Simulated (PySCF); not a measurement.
B(H)3(CO) cation (CH3BO), SMILES B.[C-]#[O+] (of its parts, which are bonded in the computed structure), charge +1, multiplicity 2.

Coordinates come from a ωB97X-D3(BJ)/def2-TZVP optimisation. A frequency run showed that this geometry is not a minimum. The spin state was assumed, not searched. The isomer is the one that the SMILES or the coordinates give; other isomers of the formula were not compared.

Two levels are set side by side: PBE/def2-TZVPD (PySCF) and CAM-B3LYP/def2-TZVPD (PySCF). Same geometry, gas phase. Differences are taken from unrounded values.

```tsv
quantity	CAM-B3LYP	PBE	PBE minus CAM-B3LYP
α-spin orbital gap (eV)	9.79	4.89	-4.90
β-spin orbital gap (eV)	8.06	3.13	-4.92
mean polarisability (bohr³)	27.8	28.8	1.0
```

Loosely held outer electrons make PBE densities more polarisable. Differences between two approximate levels are no errors against the true value.

Rough cost on one machine, each run with all the roots and properties that it gave: CAM-B3LYP against PBE within a factor of 2.
